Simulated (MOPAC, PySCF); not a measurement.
CH₈Si₃, SMILES `C/[SiH]=[SiH]\[SiH3]`, neutral singlet in the gas phase. 

Cartesian coordinates (Å):
SMILES: C/[SiH]=[SiH]\[SiH3]
```xyz
12

C      2.0680    -0.6618     0.1697
Si     1.2363     1.0041     0.0291
Si    -0.8502     1.2613    -0.3858
Si    -2.2676    -0.5303    -0.0410
H      1.3216    -1.4572     0.1802
H      2.7473    -0.8285    -0.6694
H      2.6501    -0.7206     1.0926
H      2.1862     2.1408    -0.0663
H     -1.3936     2.6420    -0.4044
H     -3.1838    -0.7364    -1.1952
H     -1.4137    -1.7398     0.1087
H     -3.1007    -0.3736     1.1820
```
Charge 0, spin multiplicity 1.

All levels are single points at this geometry (PBE0-D3(BJ)/def2-TZVP); Pople sets use spherical d functions. Orbital energies aren't observables, and empty levels follow the basis.

| level | HOMO (eV) | LUMO (eV) | gap (eV) | dipole (D) | vertical IE, Delta-SCF (eV) |
|---|---|---|---|---|---|
| PBE0-D3(BJ)/def2-TZVP in PySCF | -5.75 | -1.66 | 4.08 | 1.40 | 7.45 |
| ωB97X-D3(BJ)/def2-TZVP in PySCF | -7.75 | 0.19 | 7.94 | 1.41 | 7.49 |
| B3LYP/6-311+G** in PySCF | -5.58 | -1.81 | 3.77 | 1.29 | – |
| B3LYP/6-31G* in PySCF | -5.44 | -1.63 | 3.82 | 1.37 | 7.45 |
| B3LYP/LANL2DZ in PySCF | -5.65 | -1.72 | 3.93 | 1.20 | – |
| BP86/6-31G* in PySCF | -4.95 | -2.30 | 2.64 | 1.44 | – |
| PBE/6-31G* in PySCF | -4.86 | -2.22 | 2.64 | 1.44 | 7.45 |
| SVWN5/6-31G* in PySCF | -4.92 | -2.32 | 2.60 | 1.44 | 7.61 |
| HF/3-21G in PySCF | -7.37 | 1.23 | 8.60 | 1.49 | – |
| HF/6-31G* in PySCF | -7.20 | 1.37 | 8.57 | 1.46 | 6.40 |
| HF/STO-3G in PySCF | -3.44 | 6.48 | 9.92 | 0.39 | – |
| PM3 in MOPAC | -7.69 | -1.95 | 5.74 | 0.91 | – |
| PM6 in MOPAC | -7.05 | -1.34 | 5.71 | 1.79 | – |
